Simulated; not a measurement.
Harmonic frequencies (cm⁻¹) at PBE0-D4/def2-TZVP from the program: 56, 76, 84, 131, 183, 226, 331, 485, 602, 719, 723, 764, 817, 852, 894, 909, 943, 967, 980, 1026, 1340, 1459, 1470, 2167, 2218, 2614, 3070, 3160, 3181, 3922.

Each molecule was computed in one conformer, which needn't be the lowest.

(1) Which molecule is it?
A. `CB(S)O[SiH3]`
B. `BS[SiH2]OC`
C. `CSB[SiH2]O`
D. `CSBO[SiH3]`

Results:

(1) C.

Wall times of runs on species here: PBE0-D4/def2-TZVP vibrational analysis (4 runs), 2.5 to 5.7 min each. They ran on 4 threads of various Arm Neoverse and Intel Xeon processors. Shared hosts; development build.
